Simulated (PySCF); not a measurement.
C3H10AlFN2 (SMILES C[NH][Al]([F])[N](C)C), singlet, geometry from GFN2-xTB (such geometries of metal compounds can be far from the true shape), with bond 13-10 at 2.4 times its length.

Input for PySCF:
```python
from pyscf import gto, scf, mcscf
import numpy

mol = gto.Mole()
mol.atom = '''
    Al    0.447309   -0.461264    0.211679
    F     1.396182   -1.148526    1.376563
    N     0.568407   -1.211612   -1.400861
    C     0.023229   -0.992833   -2.731030
    H     1.181756   -2.022395   -1.405286
    H    -0.580213   -1.845356   -3.060282
    H     0.820585   -0.832232   -3.463956
    H    -0.611576   -0.110120   -2.724949
    N    -0.579640    0.932846    0.685815
    C    -1.503322    1.625218   -0.188204
    C    -0.556892    1.494015    2.026398
    H    -2.525779    1.582748    0.206664
    H    -0.839785    4.158544   -0.458630
    H    -1.492033    1.155958   -1.169123
    H    -0.245860    2.545453    2.008165
    H    -1.548212    1.439920    2.492073
    H     0.148074    0.931385    2.639021
'''
mol.basis = 'sto-3g'
mol.charge = 0
mol.spin = 0
mol.verbose = 4
mol.build()

mf = scf.RHF(mol)
mf.kernel()
mc = mcscf.CASSCF(mf, 3, 2)
mc.fix_spin_(ss=0.0)
mc = mc.state_average_([0.5, 0.5])
mc.kernel()
```

Q: Give the SCF-reference Mulliken (on the basis functions themselves) charges in atom order at the level PySCF with SA2-CASSCF(2,3)/STO-3G.

A: Al1 1.23, F2 -0.37, N3 -0.58, C4 -0.08, H5 0.13, H6 0.05, H7 0.05, H8 0.05, N9 -0.48, C10 0.00, C11 -0.09, H12 0.06, H13 -0.19, H14 0.04, H15 0.07, H16 0.06, H17 0.06

Q: What is the computed number of basis functions (SA2-CASSCF(2,3)/STO-3G)?

A: 49

Q: Estimate the nuclear repulsion energy that SA2-CASSCF(2,3)/STO-3G returns for this input.

A: 373.1081 Eh

Q: Estimate the total energy of the lowest state that SA2-CASSCF(2,3)/STO-3G returns for this input.

A: -562.5077 Eh

Q: What SCF-reference dipole moment does SA2-CASSCF(2,3)/STO-3G give?

A: 3.08 D
